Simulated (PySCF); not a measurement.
Saddle point of CH$_{4}$O$_{2}$Si, singlet (SiH₄ + CO₂ → CH₄O₂Si ([O][CH][O][SiH3]); bonds formed: Si1–O6, H2–C7; bonds broken: Si1–H2), PBE0-D4/def2-TZVP structure:

```xyz
8
angstrom
Si -0.5674 -0.5101 -0.5233
H 0.8015 0.4328 -0.4501
H -0.2572 -0.6482 -1.9850
H -1.8656 0.1918 -0.4681
H -0.4554 -1.8753 0.0283
O -0.1907 0.2057 1.3721
C 0.8030 0.7614 0.9026
O 1.7317 1.4419 1.1235
```

Energies are electronic, without zero-point energy. Barriers and step energies count from the start structure reached by relaxing down the imaginary mode; all methods use the PBE0-D4 structures, on which another method's saddle can fall below an end. PySCF 2.14 with density fitting (its default auxiliary sets; JK sets also for MP2 and CCSD(T)); basis: def2-TZVPP, with def2-QZVPP for the basis limit; cores frozen in the correlated methods. B3LYP uses VWN-RPA correlation. Extrapolation: Hartree–Fock as exp(−7.88 √X), correlation as X^−2.97.

```csv
method,barrier (eV),step energy (eV)
SPW92,?,-0.712
PBE-D4,1.554,-0.335
r2SCAN-D4,1.668,-0.403
PBE0-D4,1.692,-0.462
B3LYP-D4,?,-0.401
BHLYP-D4,?,-0.552
wB97M-V,1.821,-0.481
HF,2.589,-0.357
MP2,1.937,-0.373
CCSD,2.051,-0.443
CCSD(T),1.953,-0.401
```

(1) Fill in the withheld barriers. (An estimate is asked for; the value comes from the calculation.)

T1 diagnostic: at most 0.020.

## Answers

(1) Computed: BHLYP-D4 2.016; SPW92 1.168; B3LYP-D4 1.866 eV. Each is the energy of the saddle less that of the start structure, by the same method.

For comparison, the barrier by CCSD(T) at an estimated basis limit (MP2 extrapolated from triple and quadruple zeta, plus CCSD(T) − MP2 in triple zeta) is 1.882 eV.

Labels in which every atom is bracketed show which atoms are joined, not bond orders.

For scale, one of the runs: CCSD(T)/def2-TZVPP, 191 basis functions, launched by `OMP_NUM_THREADS=4 python run.py`. Time: 5.6 min of wall clock on 4 CPU threads of an Arm Neoverse V2; the host was shared. Peak host memory: 2.2 GiB.
